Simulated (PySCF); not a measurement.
Mean harmonic wavenumber (cm⁻¹) of eight silicon and germanium compounds: PBE-D3(BJ) beside PBE0-D3(BJ), computed with PySCF for isolated molecules in the bases named; differences from unrounded values. The eight are the first of their class met in an unordered collection, after screening for sound electronic states; none was chosen by its value. Each level has its own optimised geometry.

```
molecule                                                basis  PBE0-D3(BJ)  PBE-D3(BJ)  difference
---------------------------------------------------  --------  -----------  ----------  ----------
C3H13NSi2, SMILES CCC(N)([SiH3])[SiH3]               def2-SVP         1297        1254         -43
C2H5FO2Si, SMILES FC1([SiH3])OCO1                    def2-SVP         1149           …           …
C₂H₆ClFSi, SMILES F[SiH](Cl)CC                       def2-SVP         1291        1250         -41
Si(H)(Me)(OH)(OMe) (C₂H₈O₂Si), SMILES [SiH](O)(C)OC  def2-SVP         1360           …           …
Si(AsH2)(OH)3 (AsH5O3Si), SMILES O[Si](O)(O)[AsH2]   def2-SVP         1085        1043         -42
Si(H)(NH2)3 (H7N3Si), SMILES [SiH](N)(N)N            def2-SVP         1428        1383         -45
C₂H₁₂N₂Si₂, SMILES C[SiH2]CN[SiH2]N                  def2-SVP         1298        1256         -42
CH₈FNOSi₂, SMILES CO[SiH2][Si@@H](N)F                def2-SVP         1198           …           …
```

### Question
What belongs in the gaps? (Estimate from the structure and the level; the computed values follow.)

### Answer

- CH₈FNOSi₂, SMILES CO[SiH2][Si@@H](N)F, PBE-D3(BJ): 1156
- CH₈FNOSi₂, SMILES CO[SiH2][Si@@H](N)F, difference: -42
- C2H5FO2Si, SMILES FC1([SiH3])OCO1, PBE-D3(BJ): 1098
- C2H5FO2Si, SMILES FC1([SiH3])OCO1, difference: -51
- Si(H)(Me)(OH)(OMe) (C₂H₈O₂Si), SMILES [SiH](O)(C)OC, PBE-D3(BJ): 1314
- Si(H)(Me)(OH)(OMe) (C₂H₈O₂Si), SMILES [SiH](O)(C)OC, difference: -46

PBE-D3(BJ) lies below PBE0-D3(BJ) in 8 and above it in 0 of the eight; the mean signed difference is -44 and the largest -51 cm⁻¹.
